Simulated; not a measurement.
Species: Rn60+. Configuration: [Ar] 3d8.

Calculated with a radial shooting solver on a logarithmic mesh with Libxc functionals: non-relativistic Kohn-Sham, LDA (Slater exchange, Perdew-Wang correlation), spin-unpolarised, spherical densities, point nucleus; relativity is left out, which matters for an element this heavy.

Energy parts (hartree):
total: -18658.5181
kinetic: 18655.7965
electron-nucleus: -39852.7731
Hartree: 2774.5593
exchange-correlation: -236.1009

Orbitals (lengths in bohr, moments of r in powers of bohr; r(90%) holds 90 % of the orbital's charge):
orbital,occ.,eigenvalue (hartree),<r^2>,r(90%),<1/r>,<r>
1s,2,-3345.069,0.0004137,0.0313,85.41,0.01760
2s,2,-683.4160,0.006335,0.113,20.27,0.07357
2p,6,-665.2686,0.004655,0.1000,20.30,0.06206
3s,2,-259.0101,0.03623,0.259,8.218,0.1786
3p,6,-250.8412,0.03289,0.250,8.177,0.1690
3d,8,-236.2630,0.02464,0.223,8.093,0.1460

The highest occupied level is 3d at -6429.0 eV. Virial ratio -V/T = 2.00015. The electron density at the nucleus is 4.553e+05 e/bohr^3. Summed over all electrons, <r^2> = 0.5084 bohr^2, which gives a Langevin (diamagnetic) susceptibility term of -0.403 x 10^-6 cm^3/mol.

Run time: the calculation behind this took 0.05 s of wall time on one thread (processor not recorded).
